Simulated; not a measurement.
The numbers below are computed, except where a source is named.
Es2+, configuration [Rn] 5f11. Level of theory: scalar-relativistic Kohn-Sham, PBE, spin-polarised, spherical densities, finite nucleus; open shells are filled with parallel spins first (spin-orbit coupling, left out, can overturn this in heavy ions); Fermi nuclear charge, rms radius 5.85 fm (estimated from 0.836 A^(1/3) + 0.57 fm); hard spherical wall at 3 bohr (a radial shooting solver on a logarithmic mesh with Libxc functionals).

Normalised radial functions P(r) = r R(r), r in bohr:

r         6p down    5f up  5f down
0.002313   0.0111   0.0000   0.0000
0.002649   0.0137   0.0000   0.0000
0.003035   0.0169   0.0000   0.0000
0.003478   0.0207   0.0000   0.0000
0.004016   0.0257   0.0000   0.0000
0.004601   0.0313   0.0000   0.0000
0.005272   0.0381   0.0000   0.0000
0.00604    0.0461   0.0000   0.0000
0.006975   0.0562   0.0001   0.0001
0.007991   0.0672   0.0001   0.0001
0.009156   0.0798   0.0002   0.0002
0.01049    0.0939   0.0003   0.0003
0.01202    0.1093   0.0004   0.0004
0.01388    0.1265   0.0007   0.0007
0.0159     0.1428   0.0011   0.0011
0.01822    0.1581   0.0018   0.0018
0.02087    0.1707   0.0028   0.0028
0.0241     0.1789   0.0046   0.0046
0.02762    0.1793   0.0072   0.0071
0.03164    0.1696   0.0111   0.0111
0.03625    0.1474   0.0171   0.0170
0.04186    0.1081   0.0264   0.0263
0.04796    0.0555   0.0394   0.0393
0.05495   -0.0099   0.0578   0.0575
0.06295   -0.0832   0.0831   0.0827
0.0727    -0.1592   0.1192   0.1187
0.08329   -0.2164   0.1635   0.1629
0.09543   -0.2451   0.2183   0.2174
0.1093    -0.2321   0.2824   0.2813
0.1263    -0.1647   0.3569   0.3555
0.1447    -0.0540   0.4269   0.4252
0.1657     0.0853   0.4870   0.4850
0.1899     0.2224   0.5250   0.5228
0.2175     0.3190   0.5274   0.5251
0.2512     0.3375   0.4773   0.4751
0.2878     0.2552   0.3717   0.3698
0.3298     0.0840   0.2089   0.2074
0.3778    -0.1379  -0.0024  -0.0033
0.4363    -0.3596  -0.2587  -0.2586
0.4999    -0.4866  -0.5045  -0.5033
0.5727    -0.4831  -0.7247  -0.7221
0.6561    -0.3349  -0.8933  -0.8892
0.7578    -0.0515  -0.9974  -0.9920
0.8682     0.2732  -1.0220  -1.0161
0.9946     0.5826  -0.9841  -0.9788
1.14       0.8190  -0.8994  -0.8962
1.316      0.9528  -0.7783  -0.7786
1.508      0.9618  -0.6501  -0.6540
1.727      0.8708  -0.5190  -0.5257
1.979      0.7054  -0.3899  -0.3981
2.286      0.4814  -0.2566  -0.2643
2.619      0.2487  -0.1318  -0.1367
3          0.0000  0.0000  0.0000

6p down: eigenvalue -31.346 eV, 4 radial nodes at r = 0.0539, 0.153, 0.348, 0.775 bohr, <r> = 1.52 bohr, 90 % of the charge inside 2.13 bohr. 5f up: eigenvalue -12.170 eV, 1 radial node at r = 0.377 bohr, <r> = 1.09 bohr, 90 % of the charge inside 1.72 bohr. 5f down: eigenvalue -10.424 eV, 1 radial node at r = 0.377 bohr, <r> = 1.10 bohr, 90 % of the charge inside 1.74 bohr.

The calculation behind this took 0.42 s on one thread (processor not recorded).
